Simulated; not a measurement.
All-electron atom: the curium ion Cm50+ in [Kr] 4d10 (the NIST ground configuration).

All-electron calculation, scalar-relativistic Kohn-Sham, LB94 model potential, spin-polarised, spherical densities, finite nucleus; Fermi nuclear charge, rms radius 5.8153 fm. Program: a radial shooting solver on a logarithmic mesh with Libxc functionals.

Energy parts (eV):
part                   energy
kinetic             970732.24
electron-nucleus  -1933505.21
Hartree             171320.46
(The LB94 potential has no energy functional, so no total or exchange-correlation energy is given.)

Orbitals (lengths in bohr, moments of r in powers of bohr):
| orbital | occ. | eigenvalue (eV) | <r^4> | <r> | <r^2> |
|---|---|---|---|---|---|
| 1s | 2 | -131535.4 | 1.548e-07 | 0.01279 | 0.0002310 |
| 2s | 2 | -27010.59 | 0.00002073 | 0.05363 | 0.003430 |
| 2p | 6 | -22552.51 | 0.00001970 | 0.05056 | 0.003138 |
| 3s | 2 | -8717.961 | 0.0007054 | 0.1376 | 0.02169 |
| 3p | 6 | -7486.335 | 0.0008546 | 0.1423 | 0.02348 |
| 3d | 10 | -6498.286 | 0.0006527 | 0.1295 | 0.01953 |
| 4s | 2 | -3826.555 | 0.01126 | 0.2824 | 0.08977 |
| 4p | 6 | -3391.146 | 0.01460 | 0.2996 | 0.1017 |
| 4d | 10 | -3003.705 | 0.01552 | 0.2999 | 0.1029 |

The highest occupied level is 4d at -3003.7 eV. The electron density at the nucleus is 9.656e+06 e/bohr^3 (large components only).

The calculation behind this needed 0.18 s of wall time on one thread (processor not recorded).
